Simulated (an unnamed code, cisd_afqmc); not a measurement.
System: CN, charge 0, doublet. CN (SMILES [C-]#[N+], doublet).
B3LYP-D3(BJ)/def2-TZVP minimum from the unnamed code:
```
C
N 1 1.1622
```
Charge 0, spin multiplicity 2.

Atomisation energy term by term, kcal/mol (programs: unnamed code, cisd_afqmc). Radicals and triplets start from unrestricted determinants; spin-orbit coupling is neglected. Correlated methods leave the cores frozen. Rows without X2C or -DK are non-relativistic. AFQMC is phaseless with a CISD trial state; ± is one standard error, without the phaseless bias. Outlying blocks are dropped, and bars are widened where a walk drifts. Over all cases where full CI ran beside it in this data, AFQMC minus full CI had a median of +0.1 mEh and passed +0.4 mEh in a tenth of the cases. CBS(X,Y): correlation extrapolated as X^-3, Hartree-Fock from the larger set (Q,5: extrapolated as (X+1)exp(-9√X)). A bracket is a step between two methods taken in the basis named. '+ core + X2C': CCSD(T) terms for core correlation (cc-pwCVTZ) and scalar relativity (cc-pVTZ-DK). The UHF reference of CN ([C-]#[N+], doublet) is spin-contaminated (<S^2> up to 0.37 over the pure value in the sets run).

| term | basis | kcal/mol |
|---|---|---|
| Hartree-Fock | CBS(cc-pVQZ,cc-pV5Z) | 90.87 |
| CCSD correlation | CBS(cc-pVQZ,cc-pV5Z) | 77.67 |
| (T) | CBS(cc-pVQZ,cc-pV5Z) | 9.54 |
| CCSDT(Q) - CCSD(T) | cc-pVQZ | 2.25 |
| CCSDTQ - CCSDT(Q) | cc-pVDZ | -0.37 |
| core correlation | cc-pwCVTZ | 1.16 |
| scalar relativity | X2C, cc-pVTZ-DK | -0.15 |
| minus zero-point energy | B3LYP-D3(BJ)/def2-TZVP, harmonic | -3.08 |
| sum: D0 |  | 177.9 |

The step beyond CCSD(T) by other levels: CCSDTQ in cc-pVDZ 2.05; AFQMC/CISD in cc-pVDZ 1.51 ± 0.26; CCSDT(Q) in cc-pVDZ 2.42; CCSDT(Q) in cc-pVTZ 2.28 kcal/mol.
